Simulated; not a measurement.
Gas-phase electronic energies from the program, PBE0-D4/def2-TZVP geometries. CCSD(T)/CBS is the MP2 limit (def2-TZVPP, def2-QZVPP) plus CCSD(T) − MP2 in def2-TZVPP, frozen cores. This one scheme is used for every species. Functionals use def2-TZVPP. One conformer a species, not always the lowest.

`BOCO` + `[BH2][AlH][OH]` → `B[O][AlH][BH2]` + `OCO`  (ligand exchange at a B–O bond)

```
             level  ΔE (kJ/mol)
           ωB97X-V         -2.8
           ωB97M-V         -2.5
            r2SCAN         -3.7
SCS-MP2/def2-TZVPP         -2.2
SCS-MP2/def2-QZVPP         -2.5
      HF/CBS(def2)        -11.6
     MP2/CBS(def2)         -1.0
    CCSD/CBS(def2)         -3.6
```

Problem. What does CCSD(T)/CBS give? (An estimate is asked.)

Solution. The program gave: -1.9 kJ/mol. The listed levels differ from it by -0.9, -0.6, -1.8, -0.3, -0.6, -9.7, 0.9, -1.7 kJ/mol.

Largest T1 diagnostic among the species: 0.014.

In def2-TZVPP, CCSD(T) changes the Hartree–Fock value by +10.0 kJ/mol (the triples alone add +1.7 kJ/mol) and MP2 changes it by +10.9 kJ/mol.

CCSD(T)/CBS has its own doubt, a few kJ/mol and more with outer-core shells, so smaller differences from it don't rank the levels.

Wall-clock times of runs on species here (7 to 9 atoms): PBE0-D4/def2-TZVPP single point (4 runs), 1 to 3.1 s each; PBE0-D4/def2-TZVP vibrational analysis (3 runs), 46 s to 2 min each. They ran on 2 threads of various AMD EPYC, Arm Neoverse and Intel Xeon processors. The hosts were shared, and the program was a development build.
